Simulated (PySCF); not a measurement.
PySCF was given this input for the 1-propynyl cation, CH3-C≡C+, as a closed-shell singlet. The triplet, which may lie lower, was not tried:
```python
from pyscf import gto, scf, dft

mol = gto.M(
    atom='''
C     1.458544   -0.060430    0.176637
C     0.330577    0.061365   -0.215420
C    -1.073881    0.003498    0.009463
H    -1.445062   -0.768666   -0.684174
H    -1.411847   -0.290028    1.015138
H    -1.434533    1.032095   -0.155048
''',
    basis='cc-pvdz',
    charge=1,
    spin=0,
    verbose=4,
)

mf = dft.RKS(mol)
mf.xc = 'lc_wpbe'
mf.kernel()
mf.analyze()
```

Q: Predict the nuclear repulsion energy from LC-WPBE/cc-pVDZ (PySCF).

A: 54.0032 Eh

Q: Give the HOMO-LUMO gap at the level LC-WPBE/cc-pVDZ.

A: 7.57 eV

Q: What HOMO energy does LC-WPBE/cc-pVDZ give?

A: -19.32 eV

Q: Predict the total energy from LC-WPBE/cc-pVDZ.

A: -115.388664 Ha
